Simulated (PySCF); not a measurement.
## Spin-rotation constants: SMILES CN(C)C(=O)CCBr, C₅H₁₀BrNO

Molfile (atoms numbered from 1):
```
C5H10BrNO
     RDKit          3D

 18 17  0  0  0  0  0  0  0  0999 V2000
   -2.1191   -1.2019   -0.2922 C   0  0  0  0  0  0  0  0  0  0  0  0
   -1.0663   -0.2178   -0.4173 N   0  0  0  0  0  0  0  0  0  0  0  0
   -1.4739    1.1612   -0.5461 C   0  0  0  0  0  0  0  0  0  0  0  0
    0.2215   -0.6159   -0.3163 C   0  0  0  0  0  0  0  0  0  0  0  0
    0.5388   -1.7809   -0.1628 O   0  0  0  0  0  0  0  0  0  0  0  0
    1.2651    0.4902   -0.4180 C   0  0  0  0  0  0  0  0  0  0  0  0
    2.6459   -0.1058   -0.2196 C   0  0  0  0  0  0  0  0  0  0  0  0
    4.0134    1.2740   -0.3597 Br  0  0  0  0  0  0  0  0  0  0  0  0
   -1.6534   -2.1821   -0.2125 H   0  0  0  0  0  0  0  0  0  0  0  0
   -2.7650   -1.1788   -1.1717 H   0  0  0  0  0  0  0  0  0  0  0  0
   -2.7184   -1.0136    0.6013 H   0  0  0  0  0  0  0  0  0  0  0  0
   -1.2974    1.7212    0.3770 H   0  0  0  0  0  0  0  0  0  0  0  0
   -0.9465    1.6588   -1.3609 H   0  0  0  0  0  0  0  0  0  0  0  0
   -2.5390    1.1892   -0.7642 H   0  0  0  0  0  0  0  0  0  0  0  0
    1.2006    0.9607   -1.4028 H   0  0  0  0  0  0  0  0  0  0  0  0
    1.0706    1.2553    0.3376 H   0  0  0  0  0  0  0  0  0  0  0  0
    2.7476   -0.5549    0.7667 H   0  0  0  0  0  0  0  0  0  0  0  0
    2.8669   -0.8528   -0.9796 H   0  0  0  0  0  0  0  0  0  0  0  0
  1  2  1  0
  2  3  1  0
  2  4  1  0
  4  5  2  0
  4  6  1  0
  6  7  1  0
  7  8  1  0
  1  9  1  0
  1 10  1  0
  1 11  1  0
  3 12  1  0
  3 13  1  0
  3 14  1  0
  6 15  1  0
  6 16  1  0
  7 17  1  0
  7 18  1  0
M  END
```

Level of theory: GIAO PW91/pcseg-1 magnetisability, rotational g tensor and spin-rotation constants, non-relativistic, gas phase in PySCF 2.14.0. Geometry: GFN2-xTB.

The calculation is non-relativistic, which matters for the atoms heavier than Zn.

Q: Give the nuclear spin-rotation constants along the inertial axes (H = +C I·J) beside the isotropic shieldings.

A: Rotational constants 4.0569, 0.4689, 0.4249 GHz. A star marks the isotopologue with that one atom substituted, in its own axes.
```tsv
atom	isotope	Caa (kHz)	Cbb (kHz)	Ccc (kHz)	mean (kHz)	σ (ppm)
N2	14N	0.236	0.052	0.025	0.104	152.5
Br8	79Br	1.700	0.701	0.803	1.068	2292.7
H9	1H	-0.354	0.023	-0.043	-0.125	26.9
H10	1H	-0.259	-0.043	-0.013	-0.105	29.5
H11	1H	-0.315	-0.046	-0.004	-0.121	29.4
H12	1H	-0.357	-0.043	0.003	-0.132	28.6
H13	1H	-0.210	-0.040	-0.016	-0.088	28.6
H14	1H	0.074	-0.042	-0.047	-0.005	29.0
H15	1H	-0.426	-0.032	-0.003	-0.154	29.1
H16	1H	-0.430	-0.023	-0.012	-0.155	29.2
H17	1H	-0.419	-0.030	0.003	-0.149	28.1
H18	1H	-0.416	-0.021	-0.004	-0.147	27.9
C1	13C*	0.574	0.080	0.070	0.241	156.5
C4	13C*	1.952	0.169	0.097	0.739	26.9
O5	17O*	-1.746	-0.287	-0.016	-0.683	-43.8
C6	13C*	0.580	0.089	0.084	0.251	146.3
C7	13C*	0.611	0.076	0.087	0.258	147.8
```
For the geometry as given, no vibrational averaging.

Timing: the PySCF run behind this (18 atoms in its input) took 47 s on one thread of Intel Xeon Platinum 8375C, with a peak memory of 0.83 GiB. The host was shared with other jobs.
